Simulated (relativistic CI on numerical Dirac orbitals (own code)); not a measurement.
# Level scheme of Bh⁹⁶⁺

Calculated at this level of theory: Dirac-Coulomb-Breit CI, KLI orbitals optimised for each configuration, model QED, unscaled Slater integrals (own radial code, finite nucleus).

CI space (outside the closed core [Ne]): 3s, 3p, 3d, 4s, 4p, 4d, 4f, 5s, 5p, 5d, 5f, 5g, 6s, 6p, 6d, 7s, 7p. Levels of other configurations are missing.

The lowest level is 3s 2S_1/2, with 100 % of that term; Hund's rules for 3s give 2S with J = 1/2, in agreement.

| No. | Configuration | Term | J | E (eV) | % | Next component (%) | jj configuration (%) |
| --- | --- | --- | --- | --- | --- | --- | --- |
| 1 | 3s | 2S | 1/2 | 0.0 | 100 |  | 3s (100) |
| 2 | 3p | 2P° | 1/2 | 291.4 | 100 |  | 3p1/2 (100) |
| 3 | 3p | 2P° | 3/2 | 2673.7 | 100 |  | 3p3/2 (100) |
| 4 | 3d | 2D | 3/2 | 2968.2 | 100 |  | 3d3/2 (100) |
| 5 | 3d | 2D | 5/2 | 3424.6 | 100 |  | 3d5/2 (100) |
| 6 | 4s | 2S | 1/2 | 8372.9 | 100 |  | 4s (100) |
| 7 | 4p | 2P° | 1/2 | 8490.1 | 100 |  | 4p1/2 (100) |
| 8 | 4p | 2P° | 3/2 | 9461.7 | 100 |  | 4p3/2 (100) |
| 9 | 4d | 2D | 3/2 | 9572.8 | 100 |  | 4d3/2 (100) |
| 10 | 4d | 2D | 5/2 | 9770.1 | 100 |  | 4d5/2 (100) |
| 11 | 4f | 2F° | 5/2 | 9821.4 | 100 |  | 4f5/2 (100) |
| 12 | 4f | 2F° | 7/2 | 9908.5 | 100 |  | 4f7/2 (100) |
| 13 | 5s | 2S | 1/2 | 12032.4 | 100 |  | 5s (100) |
| 14 | 5p | 2P° | 1/2 | 12090.1 | 100 |  | 5p1/2 (100) |
| 15 | 5p | 2P° | 3/2 | 12575.2 | 100 |  | 5p3/2 (100) |
| 16 | 5d | 2D | 3/2 | 12629.4 | 100 |  | 5d3/2 (100) |
| 17 | 5d | 2D | 5/2 | 12731.0 | 100 |  | 5d5/2 (100) |
| 18 | 5f | 2F° | 5/2 | 12756.7 | 100 |  | 5f5/2 (100) |
| 19 | 5f | 2F° | 7/2 | 12801.7 | 100 |  | 5f7/2 (100) |
| 20 | 5g | 2G | 7/2 | 12805.0 | 100 |  | 5g7/2 (100) |
| 21 | 5g | 2G | 9/2 | 12831.3 | 100 |  | 5g9/2 (100) |
| 22 | 6s | 2S | 1/2 | 13943.8 | 100 |  | 6s (100) |
| 23 | 6p | 2P° | 1/2 | 13976.3 | 100 |  | 6p1/2 (100) |
| 24 | 6p | 2P° | 3/2 | 14251.8 | 100 |  | 6p3/2 (100) |
| 25 | 6d | 2D | 3/2 | 14282.2 | 100 |  | 6d3/2 (100) |
| 26 | 6d | 2D | 5/2 | 14341.1 | 100 |  | 6d5/2 (100) |
| 27 | 7s | 2S | 1/2 | 15064.2 | 100 |  | 7s (100) |
| 28 | 7p | 2P° | 1/2 | 15084.2 | 100 |  | 7p1/2 (100) |
| 29 | 7p | 2P° | 3/2 | 15255.1 | 100 |  | 7p3/2 (100) |

Energies count from the lowest computed level; ° marks odd parity. Filled j subshells are mostly left out of the jj labels.

The mean weight of the leading LS term, summed over parents, in these 29 levels is 100 %, and that of the leading jj configuration (from the same eigenvectors) 100 %.

At this charge energies of transitions that change n are usually good to better than 1 %, and those within a shell (Δn = 0) to a few per cent.

Timing: the calculation behind this took 1.5 s (wall time) on one thread (processor not recorded).
